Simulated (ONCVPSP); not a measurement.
## Plane-wave convergence, ONCV potential for aluminium

* Element: Al (Z = 13)
* Generator: ONCVPSP 4.0.1
* Type: optimised norm-conserving Vanderbilt (ONCV)
* Functional: revPBE
* Relativity: scalar-relativistic
* Frozen core: [Ne]
* Valence charge: 3
* Reference configuration: 3s2 3p0.5 (charge +0.5)
* Partial waves: 3s: rc 2.20 bohr, ncon 3, nbas 7, qcut 3.7 1/bohr, 3 projectors, debl 3.9 Ha; 3p: rc 1.90 bohr, ncon 4, nbas 8, qcut 4.9 1/bohr, 2 projectors, debl 2.5 Ha; d scattering state at 0.05 Ha: rc 2.10 bohr, ncon 3, nbas 6, qcut 4.5 1/bohr, 3 projectors, debl 0.5 Ha
* Local potential: polynomial inside 1.75 bohr (lpopt 5, dvloc0 4 Ha)
* Core correction: Teter function, fcfact 3.75, rcfact 1.45

Question: For each optimised wave give the share of its norm inside rc, the residual kinetic energy above qcut (Ha) and the cutoffs (Ha) for errors of 10, 1, 0.1 and 0.01 mHa per electron.

Answer:

```tsv
wave	norm inside rc	residual KE	10 mHa	1 mHa	0.1 mHa	0.01 mHa
3s	0.440	5.4e-05	3.1	4.9	6.6	23.5
s projector 2	0.135	3.1e-02	8.1	33.0	50.5	91.8
s projector 3	0.107	2.6e-01	20.1	46.1	54.1	81.2
3p	0.153	2.5e-05	1.3	2.1	5.0	32.8
p projector 2	0.135	4.0e-03	5.7	45.1	74.2	94.4
d projector 1	0.099	6.3e-05	3.2	6.6	9.5	26.7
d projector 2	0.199	4.1e-04	5.8	9.0	12.2	28.6
d projector 3	0.174	1.3e-03	7.2	10.5	14.7	34.1
```

The occupied waves need 4.9 Ha and 6.6 Ha for 1 and 0.1 mHa. The cutoffs count occupied waves only; projector 3 of the s channel, the hardest unoccupied one, needs 46 Ha at the loose tolerance.

Cost: the ONCVPSP run behind this took 2.9 s of wall time on one thread (processor not recorded).
